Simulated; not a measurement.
All-electron atom: Pu42+ in [Kr] 4d10 4f6.

All-electron calculation, Dirac Kohn-Sham, PBE, spin-unpolarised, spherical densities, finite nucleus; open shells fill j = l - 1/2 first; Fermi nuclear charge, rms radius 5.8948 fm. Program: a radial shooting solver on a logarithmic mesh with Libxc functionals.

Energy parts (hartree):
total: -28621.4361
kinetic: 35630.3158
electron-nucleus: -70926.0795
Hartree: 7101.9832
exchange-correlation: -427.6555

Orbitals (lengths in bohr, moments of r in powers of bohr; <r^-3> diverges for s and p1/2):
orbital  occ.  eigenvalue (hartree)       <r^4>  <1/r>  <r^-3>
1s1/2       2             -4542.082   1.750e-07  127.3       -
2s1/2       2             -906.4182  0.00002345  32.35       -
2p1/2       2             -877.9443  0.00001329  32.35       -
2p3/2       4             -721.2862  0.00002601  23.37   38240
3s1/2       2             -276.4435   0.0008179  11.80       -
3p1/2       2             -263.3602   0.0006882  11.71       -
3p3/2       4             -226.7231    0.001112  9.343    9687
3d3/2       4             -205.9466   0.0006957  9.234    1725
3d5/2       6             -198.5842   0.0007965  8.767    1312
4s1/2       2             -112.6631     0.01413  5.286       -
4p1/2       2             -106.7030     0.01392  5.194       -
4p3/2       4             -95.95361     0.02043  4.390    2925
4d3/2       4             -86.52146     0.01935  4.248   507.4
4d5/2       6             -84.43812     0.02136  4.088   378.6
4f5/2       6             -72.58990     0.01658  3.889   101.0
4f7/2       0             -71.97730     0.01731  3.830   94.80

The highest occupied level is 4f5/2 at -1975.3 eV. The density falls to 0.001 e/bohr^3 at r = 0.95 bohr.

Run time: the run behind this took 0.12 s (wall time) on one thread (processor not recorded).
